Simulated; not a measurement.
The numbers below are computed, except where a source is named.
All-electron atom: Ra in [Rn] 7s2.

Code: a radial shooting solver on a logarithmic mesh with Libxc functionals. Model: scalar-relativistic Kohn-Sham, SCAN, spin-unpolarised, spherical densities, finite nucleus; meta-GGA in the generalised Kohn-Sham scheme; Fermi nuclear charge, rms radius 5.7211 fm.

Energy parts (eV):
| part | energy |
|---|---|
| total | -679380.54 |
| kinetic | 784635.41 |
| electron-nucleus | -1707932.46 |
| Hartree | 255828.99 |
| exchange-correlation | -11912.47 |

Orbitals (lengths in bohr, moments of r in powers of bohr; <r^-3> diverges for s and p1/2; r(90%) holds 90 % of the orbital's charge):
| orbital | occ. | eigenvalue (eV) | <r^4> | r(90%) | <r^-3> |
|---|---|---|---|---|---|
| 1s | 2 | -104237.4 | 2.476e-07 | 0.0268 | - |
| 2s | 2 | -19191.46 | 0.00003459 | 0.0954 | - |
| 2p | 6 | -16173.29 | 0.00003026 | 0.0922 | 39430 |
| 3s | 2 | -4775.871 | 0.001224 | 0.232 | - |
| 3p | 6 | -3923.936 | 0.001420 | 0.241 | 9408 |
| 3d | 10 | -3130.205 | 0.001096 | 0.227 | 1083 |
| 4s | 2 | -1179.597 | 0.02542 | 0.491 | - |
| 4p | 6 | -899.6809 | 0.03470 | 0.532 | 2409 |
| 4d | 10 | -598.9592 | 0.04479 | 0.569 | 250.7 |
| 4f | 14 | -275.1866 | 0.05773 | 0.605 | 54.28 |
| 5s | 2 | -246.0667 | 0.5083 | 1.04 | - |
| 5p | 6 | -162.7059 | 0.8446 | 1.18 | 522.3 |
| 5d | 10 | -70.4598 | 1.987 | 1.46 | 42.34 |
| 6s | 2 | -35.7951 | 14.73 | 2.41 | - |
| 6p | 6 | -17.1956 | 38.17 | 3.05 | 74.04 |
| 7s | 2 | -3.3549 | 1010 | 6.98 | - |

The highest occupied level is 7s at -3.355 eV. The electron density at the nucleus is 4.846e+06 e/bohr^3 (large components only). Summed over all electrons, <r^2> = 110.6 bohr^2, which gives a Langevin (diamagnetic) susceptibility term of -87.6 x 10^-6 cm^3/mol. For comparison, the ionisation energy in NIST's Atomic Spectra Database is 5.278 eV (measured). In exact Kohn-Sham theory the highest level is minus the ionisation energy, but local and semilocal functionals leave it too shallow, through self-interaction and a potential that decays too fast; potentials with the right tail come closer. The density falls to 0.001 e/bohr^3 at r = 5.54 bohr.

Beside tabulated values, note that scalar-relativistic runs lack spin-orbit coupling.

Timing: the run behind this took 0.32 s of wall time on one thread (processor not recorded).
